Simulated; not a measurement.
In II, configuration [Kr] 4d9 5s2 5p1 (not the ground configuration).

All-electron calculation, non-relativistic Kohn-Sham, revTPSS, spin-polarised, spherical densities, point nucleus; open shells are filled with parallel spins first (spin-orbit coupling, left out, can overturn this in heavy ions); meta-GGA in the generalised Kohn-Sham scheme; relativity is left out, which matters for an element this heavy. Program: a radial shooting solver on a logarithmic mesh with Libxc functionals.

Energy parts (eV):
total: -156204.696
kinetic: 156141.600
electron-nucleus: -370954.771
Hartree: 62808.655
exchange-correlation: -4200.180

Orbitals (lengths in bohr, moments of r in powers of bohr):
orbital,occ.,eigenvalue (eV),<1/r>
1s up,1,-26841.51,48.49
1s down,1,-26841.49,48.49
2s up,1,-3944.031,11.06
2s down,1,-3943.798,11.06
2p up,3,-3680.611,11.06
2p down,3,-3680.422,11.06
3s up,1,-759.7912,3.975
3s down,1,-759.6925,3.975
3p up,3,-652.2308,3.892
3p down,3,-652.0872,3.892
3d up,5,-454.7230,3.746
3d down,5,-454.4697,3.746
4s up,1,-126.7088,1.565
4s down,1,-125.7688,1.565
4p up,3,-91.4817,1.457
4p down,3,-90.5280,1.457
4d up,5,-33.8013,1.180
4d down,4,-32.8221,1.180
5s up,1,-17.1145,0.5213
5s down,1,-15.9458,0.5200
5p up,1,-10.5573,0.4295
5p down,0,-9.5259,0.4202

The highest occupied level is 5p up at -10.557 eV. Virial ratio -V/T = 2.00040. The density falls to 0.001 e/bohr^3 at r = 4.31 bohr. Summed over all electrons, <r^2> = 47.26 bohr^2, which gives a Langevin (diamagnetic) susceptibility term of -37.4 x 10^-6 cm^3/mol. The electron density at the nucleus is 8.277e+04 e/bohr^3.

The run behind this took 0.3 s (wall time) on one thread (processor not recorded).
